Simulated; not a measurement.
Minus the highest occupied eigenvalue as an estimate of the ionisation energy, Te to Te19+. The LB94 potential has the -1/r tail that LDA and GGA lack but no energy functional. Calculated with a radial shooting solver on a logarithmic mesh with Libxc functionals: scalar-relativistic Kohn-Sham, LB94 model potential, spin-polarised, spherical densities, finite nucleus; open shells are filled with parallel spins first (spin-orbit coupling, left out, can overturn this in heavy ions); Fermi nuclear charge, rms radius 4.7423 fm.

species      configuration     HOMO  -e(HOMO) (eV)  <r> (bohr)  IE, NIST (eV)    kind
Te       [Kr] 4d10 5s2 5p4  5p down         10.143        2.56          9.010    exp.
Te+      [Kr] 4d10 5s2 5p3    5p up         18.906        2.44           18.6    exp.
Te2+     [Kr] 4d10 5s2 5p2    5p up         28.148        2.30          27.84    exp.
Te3+     [Kr] 4d10 5s2 5p1    5p up         38.220        2.18         37.416    exp.
Te4+         [Kr] 4d10 5s2       5s         61.646        1.83             59    exp.
Te5+         [Kr] 4d10 5s1    5s up         74.546        1.77             69  theory
Te6+             [Kr] 4d10       4d         124.72       0.949          124.2    exp.
Te7+              [Kr] 4d9  4d down         146.73       0.926            143  theory
Te8+              [Kr] 4d8  4d down         169.62       0.905            167  theory
Te9+              [Kr] 4d7  4d down         193.35       0.885            191  theory
Te10+             [Kr] 4d6  4d down         217.92       0.866            215  theory
Te11+             [Kr] 4d5    4d up         246.42       0.851            245  theory
Te12+             [Kr] 4d4    4d up         272.56       0.835            272  theory
Te13+             [Kr] 4d3    4d up         299.42       0.819            299  theory
Te14+             [Kr] 4d2    4d up         327.01       0.804            328  theory
Te15+             [Kr] 4d1    4d up         355.32       0.790            354  theory
Te16+                 [Kr]       4p         466.11       0.736            461  theory
Te17+    [Ar] 3d10 4s2 4p5  4p down         497.01       0.727            491  theory
Te18+    [Ar] 3d10 4s2 4p4  4p down         528.53       0.717            522  theory
Te19+    [Ar] 3d10 4s2 4p3    4p up         563.22       0.712            555  theory

Reference values: NIST Atomic Spectra Database (exp. = measured, semi-emp. = semi-empirical, theory = theoretical value adopted there). Open shells are spherical and high-spin; term and fine-structure splittings are not resolved. Spin-orbit splitting is averaged out at the scalar-relativistic level.

Time and hardware: 20 timed runs behind this took 0.17 to 3.6 s of wall time each (median 0.19 s), on one thread (processor not recorded).
